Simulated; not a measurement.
Reactions of C2H9NOSi, SMILES `NCOC[SiH3]`.

Computed with an electronic-structure code on PBE0-D4/def2-TZVP structures; ΔE is electronic, products minus reactants. CCSD(T)/CBS adds triple-zeta CCSD(T) − MP2 to the extrapolated MP2 energy (def2 sets, frozen cores). This one scheme is used for every species. Functionals use def2-TZVPP. Triplets are unrestricted, without spin–orbit coupling. Elements past krypton have def2 core potentials. For Br, Cd outer-core shells are correlated without core-valence functions, which leaves a few kJ/mol of doubt a bond. Scalar relativity is left out up to krypton. One conformer a species, not always the lowest.

```csv
reaction,PBE0-D4 (kJ/mol),r2SCAN-D4 (kJ/mol),PBE-D4 (kJ/mol),CCSD/CBS(def2) (kJ/mol)
`NCOC[SiH3]` → `[CH2]` (triplet) + `NCO[SiH3]`,291,264,305,272
`NCOC[SiH3]` + `OB(Cl)CF` → `FCB(Cl)O[SiH3]` + `COCN`,-111,-119,-105,-123
`NCOC[SiH3]` + `C[SiH](O)O` → `C[SiH](O)O[SiH3]` + `COCN`,-118,-125,-111,-129
`NCOC[SiH3]` + NH₃ → `NCOCN` + SiH₄,19,18,20,22
`NCOC[SiH3]` → `CC(O)N[SiH3]`,-118,-122,-112,-127
`NCOC[SiH3]` + `[OH][Cd][Br]` → `[SiH3][O][Cd][Br]` + `COCN`,-119,-125,-109,-130
```

Q: Give the CCSD(T)/CBS values in the same order. (Estimate.)

A: The calculation gave: 285, -121, -126, 23, -126, -127 kJ/mol.

Largest T1 diagnostic: 0.014, for `[OH][Cd][Br]`.

Wall-clock times of runs on species here: PBE0-D4/def2-TZVP vibrational analysis (8 runs), 1.9 s to 2.6 min each. They ran on 2 to 4 threads of various AMD EPYC and Arm Neoverse processors (where recorded). Some shared hosts; development build.
